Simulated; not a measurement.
Pulling on the I1–H2 bond in HI (multiplicity 1 held). Energies count from the point at 1.615 Å.


R- and RO- levels are restricted; in cc, def2 and unpolarised 6-31G sets they are followed outwards from rest. Unrestricted levels (U-) break spin symmetry where that is lower. Active spaces are followed from rest. Levels need not reach the same state.

Cores are frozen in the correlated methods. Filled d and f shells under p-block atoms count as core.

The values were computed with Gaussian orbitals. Values without a source in brackets are computed. In def2 rows elements past Kr take small-core potentials, without spin–orbit coupling.

| level | energy at R = 6.462 Å (kJ/mol) |
|---|---|
| R-HF/def2-SVP | 750.2 |
| R-MP2/def2-SVP | 184.7 |
| U-MP2/def2-SVP | 294.6 |
| U-SCS-MP2/def2-SVP | 298.3 |
| R-CCSD/def2-SVP | 342.5 |
| R-CCSDT(Q)/def2-SVP | 304.9 |
| CASSCF(8,5)/def2-SVP | (withheld) |
| FIC-NEVPT4(SD) on CASSCF(8,5)/def2-SVP | 304.8 |
| FIC-MRCISD+Q on CASSCF(8,5)/def2-SVP | 304.9 |

At this distance R-CCSD ends too high (342.5 kJ/mol against 304.9 from FIC-MRCISD+Q), which is a failure of the method on a closed-shell reference and not the bond's true energy.

Problem. Complete the blanks.

Solution. 
- CASSCF(8,5)/def2-SVP, energy at R = 6.462 Å (kJ/mol): 275.7

Doubts at one or more of the structures used: a restricted determinant that unrestricted orbitals would lower (R-HF/def2-SVP, R-MP2/def2-SVP, R-CCSD/def2-SVP, R-CCSDT(Q)/def2-SVP); a spin-contaminated determinant (U-MP2/def2-SVP, U-SCS-MP2/def2-SVP); other coupled-cluster roots lie near (R-CCSD/def2-SVP, R-CCSDT(Q)/def2-SVP).
